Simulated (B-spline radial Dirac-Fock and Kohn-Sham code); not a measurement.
## Magnetic form factor of the 5f shell of No¹³⁺

System: No¹³⁺, configuration 1s2 2s2 2p6 3s2 3p6 3d10 4s2 4p6 4d10 4f14 5s2 5p6 5d10 5f7 6s2 6p2.

The run's input, task.json:

```json
{"items": [{
  "Z": 102,
  "q": 13,
  "cfg": [[1, 0, 2], [2, 0, 2], [2, 1, 6], [3, 0, 2], [3, 1, 6], [3, 2, 10], [4, 0, 2], [4, 1, 6], [4, 2, 10], [4, 3, 14], [5, 0, 2], [5, 1, 6], [5, 2, 10], [5, 3, 7], [6, 0, 2], [6, 1, 2]],
  "A": 259,
  "rrms": 5.8989,
  "do": ["scatter"],
  "s": [0.0, 0.09, 0.11, 0.13, 0.16, 0.2, 0.24, 0.29, 0.34, 0.42, 0.5, 0.61, 0.73, 0.89, 1.07, 1.3, 1.56, 1.89, 2.28, 2.76, 3.33, 4.03, 4.86],
  "pz": [0, 0.1, 0.2, 0.3, 0.4, 0.5, 0.6, 0.8, 1.0, 1.2, 1.4, 1.6, 1.8, 2.0, 2.5, 3.0, 4.0, 5.0, 7.0, 10.0, 15.0, 20.0, 30.0, 40.0, 60.0, 100.0],
  "hv_scatter": [5000, 8047.8, 10000, 30000, 100000, 200000, 500000, 1000000]
}]}
```

Command: `python xray_run.py task.json out`

The computed values come from an atomic code on a B-spline grid: configuration-average Dirac-Fock orbitals. ⟨j_K⟩ is the integral of the 5f radial density with the spherical Bessel function j_K(4πsr), s = sin θ/λ.

| s (Å⁻¹) | ⟨j0⟩ | ⟨j2⟩ | ⟨j4⟩ | ⟨j6⟩ |
| --- | --- | --- | --- | --- |
| 0 | 1.0000 | 0.0000 | 0.0000 | 0.0000 |
| 0.09 | 0.9535 | 0.0184 | 0.0001 | 0.0000 |
| 0.11 | 0.9314 | 0.0271 | 0.0003 | 0.0000 |
| 0.13 | 0.9054 | 0.0371 | 0.0005 | 0.0000 |
| 0.16 | 0.8599 | 0.0544 | 0.0012 | 0.0000 |
| 0.2 | 0.7893 | 0.0804 | 0.0028 | 0.0001 |
| 0.24 | 0.7102 | 0.1082 | 0.0055 | 0.0002 |
| 0.29 | 0.6045 | 0.1429 | 0.0107 | 0.0005 |
| 0.34 | 0.4970 | 0.1746 | 0.0182 | 0.0012 |
| 0.42 | 0.3352 | 0.2130 | 0.0348 | 0.0033 |
| 0.5 | 0.1995 | 0.2317 | 0.0553 | 0.0075 |
| 0.61 | 0.0682 | 0.2250 | 0.0847 | 0.0171 |
| 0.73 | -0.0055 | 0.1865 | 0.1101 | 0.0319 |
| 0.89 | -0.0264 | 0.1164 | 0.1233 | 0.0537 |
| 1.07 | -0.0042 | 0.0490 | 0.1109 | 0.0721 |
| 1.3 | 0.0276 | 0.0036 | 0.0740 | 0.0778 |
| 1.56 | 0.0389 | -0.0057 | 0.0334 | 0.0645 |

Radial moments of the shell: ⟨r²⟩ = 0.7955, ⟨r⁴⟩ = 0.9831, ⟨r⁶⟩ = 1.746 in powers of bohr.
